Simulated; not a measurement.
B₃C₂, relaxed as a doublet with UKS PBE0-D4/def2-SVP, starting from the GFN2-xTB geometry. Force threshold 0.02 eV/Å.

The charge 0 doublet is spin-contaminated (final ⟨S²⟩ up to 1.79, 0.75 for a pure state). Another isomer (doublet) lies 1.22 eV lower at PBE0-D4/def2-TZVP; other spin states weren't run for this one.

Start:

```xyz
5

B    -0.909    2.418   -0.933
B     0.018    0.004   -0.006
B     0.869   -2.426    0.950
C     0.468   -1.245    0.481
C    -0.447    1.249   -0.492
```

Question: Estimate the energy that the relaxation releases and the steps that it takes.

Answer: 2.5 kcal/mol, in 4 steps; 58 s on 4 threads of Arm Neoverse V2 on a shared host. No frequencies were taken in this run, so the end may be a saddle point.

Question: Does the start keep its bonding and symmetry?

Answer: By distances, no bond broke or formed. The bond that changes most is B3–C4, from 1.33 to 1.38 Å (atoms count from 1). Point group D∞h at the start, D∞h at the end, both within 0.05 Å.

Question: Predict the relaxed structure.

Answer: 
Cartesian coordinates in Å:
```
B -0.9044 2.4573 -0.9553
B 0.0021 0.0004 -0.0010
B 0.8996 -2.4583 0.9573
C 0.4582 -1.2449 0.4840
C -0.4555 1.2454 -0.4850
```
Bond lengths: 4 × B–C 1.38 to 1.41 Å.
